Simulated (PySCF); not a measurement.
Geometry (Å), X unknown:
```tsv
atom	x	y	z
X1	-1.02	0.00	0.01
C2	0.97	-0.02	0.69
C3	0.95	-0.01	-0.71
H4	1.15	0.90	1.24
H5	1.13	-0.96	1.23
H6	1.11	-0.94	-1.27
H7	1.13	0.93	-1.25
Cl8	-0.94	2.34	0.03
Cl9	-3.35	0.03	0.03
Cl10	-0.99	-2.34	-0.01
```

Total charge -1, multiplicity 1, PBE0-D3(BJ)/def2-SVP geometry.

GIAO shieldings of the other atoms, PBE0, x2c-TZVPall-2c with free s on X and pcSseg-1 elsewhere, two-component X2C with screened spin–orbit coupling, gas phase (PySCF).

| atoms | spin-free (ppm) | with spin–orbit (ppm) |
| --- | --- | --- |
| Cl8/Cl10 | 1005.1 | 998.2 |
| Cl9 | 861.3 | 895.2 |
| C2/C3 | 116.1 | 127.4 |
| H4/H5/H6/H7 | 27.76 | 27.36 |

The difference holds spin–orbit coupling and the nuclei's own spin-dependent field terms, which count from fluorine on.

Problem. What is X, and roughly what is its own shielding with spin–orbit coupling?

Solution. X is platinum (Pt); σ = 5861 ppm at X1. The compound is SMILES [Cl][Pt-]1([Cl])([Cl])<-[CH2]=[CH2]->1, [C$_{2}$H$_{4}$Cl$_{3}$Pt]-.

Timing: of two timed runs behind this (inputs of 10 atoms), the shorter needed 73 s of wall time and the longer 4.6 min, on one thread of AMD EPYC 9B45. The hosts were shared with other jobs.
